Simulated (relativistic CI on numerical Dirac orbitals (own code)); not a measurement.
**Slater and spin-orbit integrals, Bh¹²⁺**

Calculated at this level of theory: Dirac-Coulomb-Breit CI, KLI orbitals optimised for each configuration, model QED (radiative potential, 1s self-energy scaled to tabulated hydrogen-like ionisation energies), unscaled Slater integrals (own radial code, finite nucleus).

Slater integrals F^k, G^k are unscaled and averaged over j, outside the closed core [Xe] 4f14 5d10; ζ comes from projecting the Hamiltonian with its Breit term on Σ l·s of the shell.

- 5f9 6s2 6p6: F^2(5f,5f) = 134960, F^4(5f,5f) = 90590, F^6(5f,5f) = 67559, ζ(5f) = 10574 cm⁻¹; <r>(5f) = 0.7546, <r^2>(5f) = 0.6548 (bohr units).
- 5f11 6s2 6p4: F^2(5f,5f) = 132680, F^4(5f,5f) = 88907, F^6(5f,5f) = 66230, ζ(5f) = 9887.8, F^2(6p,6p) = 92977, F^2(5f,6p) = 84525, G^2(5f,6p) = 42803, G^4(5f,6p) = 34381, ζ(6p) = 205410 cm⁻¹; <r>(5f) = 0.767, <r^2>(5f) = 0.6774, <r>(6p) = 1.153, <r^2>(6p) = 1.482 (bohr units).
- 5f10 6s2 6p5: F^2(5f,5f) = 133820, F^4(5f,5f) = 89750, F^6(5f,5f) = 66895, ζ(5f) = 10230, F^2(5f,6p) = 84920, G^2(5f,6p) = 42527, G^4(5f,6p) = 34264, ζ(6p) = 208870 cm⁻¹; <r>(5f) = 0.7608, <r^2>(5f) = 0.666, <r>(6p) = 1.147, <r^2>(6p) = 1.464 (bohr units).

Averages of the first 8 configurations, taken without configuration mixing, which lowers the lowest level and can move excited configurations by several eV; other configurations of the list can lie among them:

| Configuration | Parity | States | Average energy above the lowest level (eV) |
| --- | --- | --- | --- |
| 5f9 6s2 6p6 | odd | 2002 | 57.3 |
| 5f11 6s2 6p4 | odd | 5460 | 37.3 |
| 5f10 6s2 6p5 | odd | 6006 | 46.1 |
| 5f11 6p6 | odd | 364 | 169.0 |
| 5f11 6s 6p5 | even | 4368 | 101.1 |
| 5f10 6s 6p6 | even | 2002 | 112.2 |
| 5f8 6s2 6p6 7s | even | 6006 | 161.2 |
| 5f10 6p6 7s | even | 2002 | 268.5 |

The run behind this took 1.3 s of wall time on one thread (processor not recorded).
